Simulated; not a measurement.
The numbers below are computed, except where a source is named.
All-electron atom: Bk4+ in [Hg] 5f7 6p5 6f1 (not the ground configuration). Code: a radial shooting solver on a logarithmic mesh with Libxc functionals. Model: scalar-relativistic Kohn-Sham, r2SCAN, spin-polarised, spherical densities, finite nucleus; open shells are filled with parallel spins first (spin-orbit coupling, left out, can overturn this in heavy ions); meta-GGA in the generalised Kohn-Sham scheme; Fermi nuclear charge, rms radius 5.82 fm (estimated from 0.836 A^(1/3) + 0.57 fm).

Local quantities along the radius. ELF = 1/(1 + alpha^2) is the electron localisation function; alpha = (tau - tau_W)/tau_unif compares the Pauli kinetic energy density with that of the uniform gas (summed over spins). tau is taken from the large components.

r (bohr)	ELF	alpha
0.001343	0.999	0.02411
0.001576	0.999	0.02697
0.00185	0.999	0.03061
0.002171	0.999	0.03532
0.002548	0.998	0.04153
0.00299	0.998	0.04990
0.003508	0.996	0.06145
0.004117	0.994	0.07780
0.004831	0.990	0.1016
0.00567	0.982	0.1373
0.0066	0.966	0.1888
0.007746	0.931	0.2733
0.00909	0.858	0.4068
0.01067	0.727	0.6122
0.01252	0.553	0.8986
0.01469	0.405	1.213
0.01724	0.338	1.401
0.02023	0.363	1.326
0.02374	0.470	1.061
0.02786	0.613	0.7951
0.03269	0.716	0.6302
0.03806	0.747	0.5822
0.04466	0.699	0.6556
0.05241	0.559	0.8874
0.06151	0.398	1.231
0.07218	0.353	1.354
0.0847	0.464	1.075
0.0994	0.630	0.7662
0.1166	0.704	0.6491
0.1369	0.631	0.7652
0.1606	0.420	1.175
0.187	0.312	1.485
0.2195	0.445	1.117
0.2575	0.653	0.7292
0.3022	0.715	0.6311
0.3546	0.617	0.7882
0.4162	0.388	1.257
0.4884	0.303	1.515
0.5731	0.488	1.024
0.6726	0.642	0.7463
0.7893	0.611	0.7973
0.9262	0.501	0.9970
1.078	0.447	1.111
1.265	0.491	1.018
1.485	0.555	0.8949
1.743	0.529	0.9435
2.045	0.339	1.396
2.4	0.088	3.224
2.816	0.021	6.886
3.305	0.019	7.160
3.878	0.024	6.428
4.551	0.019	7.099
5.298	0.011	9.593
6.218	0.004	16.64
7.296	0.001	37.85
8.562	0.000	117.3
10.05	0.000	516.2

On this mesh the ELF has minima near r = 0.017, 0.072, 0.19, 0.49, 1.1 bohr, which separate the shells, and maxima near 0.038 (0.75), 0.12 (0.70), 0.30 (0.72), 0.67 (0.64), 1.5 (0.56).

Cost: the calculation behind this took 0.29 s (wall time) on one thread of Arm Neoverse V2. The host was shared, so the time is rough.
